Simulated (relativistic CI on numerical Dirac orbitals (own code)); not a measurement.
# Charge states of berkelium

These numbers are calculated, not measured: Dirac-Coulomb-Breit CI, orbitals from a KLI potential per configuration, model QED (radiative potential, 1s self-energy scaled to tabulated hydrogen-like ionisation energies), valence Slater integrals scaled by 0.9 (own radial code, finite nucleus).

Each species is treated in one configuration, given outside its closed core. Radial values are for the open shell of highest l, unscaled and averaged over j; ζ includes the Breit term. Labels give the leading LS character, summed over repeated terms.

| Ion | Configuration | Its lowest level | LS weight (%) | Next level | E (cm⁻¹) | g_J | g√(J(J+1)) | F² (cm⁻¹) | F⁴ (cm⁻¹) |
| --- | --- | --- | --- | --- | --- | --- | --- | --- | --- |
| Bk76+ | 3d³ | ? | ? | ? | ? | ? | ? | ? | ? |
| Bk77+ | 3d² | ³F2 | 70 | ³P0 | 267120 | 0.765 | 1.87 | 856400 | 553800 |
| Bk78+ | 3d | ²D3/2 | 100 | ²D5/2 | 2.1907e+06 | 0.775 | 1.50 |  |  |
| Bk79+ | 3s²3p⁶ | ¹S0 | 100 |  |  |  | 0.00 |  |  |
| Bk80+ | 3s²3p⁵ | ²P°3/2 | 100 | ²P°1/2 | 1.083e+07 | 1.309 | 2.53 |  |  |
| Bk81+ | 3s²3p⁴ | ³P2 | 67 | ¹S0 | 219720 | 1.312 | 3.21 | 737300 |  |
| Bk82+ | 3s²3p³ | J = 3/2 (mixed) | 49 | ⁴S°3/2 | 1.0845e+07 | 1.315 | 2.55 | 739900 |  |
| Bk83+ | 3s²3p² | ³P0 | 67 | ³P1 | 1.0953e+07 |  | 0.00 | 742400 |  |
| Bk84+ | 3s²3p | ²P°1/2 | 100 | ²P°3/2 | 1.1198e+07 | 0.629 | 0.54 |  |  |
| Bk85+ | 3s² | ¹S0 | 100 |  |  |  | 0.00 |  |  |
| Bk86+ | 3s | ²S1/2 | 100 |  |  | 1.965 | 1.70 |  |  |
| Bk87+ | 2s²2p⁶ | ¹S0 | 100 |  |  |  | 0.00 |  |  |
| Bk88+ | 2s²2p⁵ | ²P°3/2 | 100 | ²P°1/2 | 4.1174e+07 | 1.271 | 2.46 |  |  |
| Bk89+ | 2s²2p⁴ | ³P2 | 67 | ¹S0 | 706650 | 1.272 | 3.12 | 1.913e+06 |  |
| Bk90+ | 2s²2p³ | J = 3/2 (mixed) | 50 | ⁴S°3/2 | 4.1563e+07 | 1.274 | 2.47 | 1.923e+06 |  |
| Bk91+ | 2s²2p² | ³P0 | 67 | ³P1 | 4.1987e+07 |  | 0.00 | 1.933e+06 |  |
| Bk92+ | 2s²2p | ²P°1/2 | 100 | ²P°3/2 | 4.2997e+07 | 0.569 | 0.49 |  |  |
| Bk93+ | 2s² | ¹S0 | 100 |  |  |  | 0.00 |  |  |
| Bk94+ | 2s | ²S1/2 | 100 |  |  | 1.904 | 1.65 |  |  |
| Bk95+ | 1s² | ¹S0 | 100 |  |  |  | 0.00 |  |  |

Q: Fill in the row of Bk76+.

A: Its lowest level J = 3/2 (mixed); LS weight (%) 44; Next level ⁴F5/2; E (cm⁻¹) 2.0261e+06; g_J 0.752; g√(J(J+1)) 1.46; F² (cm⁻¹) 851200; F⁴ (cm⁻¹) 550300.

Time and hardware: 20 timed runs behind this needed 0.05 to 0.08 s of wall time each (median 0.07 s), on one thread (processor not recorded).
